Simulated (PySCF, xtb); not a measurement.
B(F)2(OMe) (CH3BF2O), SMILES COB(F)F.

GFN2-xTB in xtb 6.7.1 at its own geometry gives an orbital gap of 7.76 eV and a dipole moment of 3.21 D.

Geometry optimised at B3LYP-D3(BJ)/def2-SVP. One conformer was computed; it need not be the lowest.

### Question
What does r2SCAN/def2-TZVP (PySCF) give? (The exact figures need the calculation; the answer reports its results.)

### Answer
gap 8.78 eV (levels -8.15 and 0.63 eV), dipole 2.31 D.
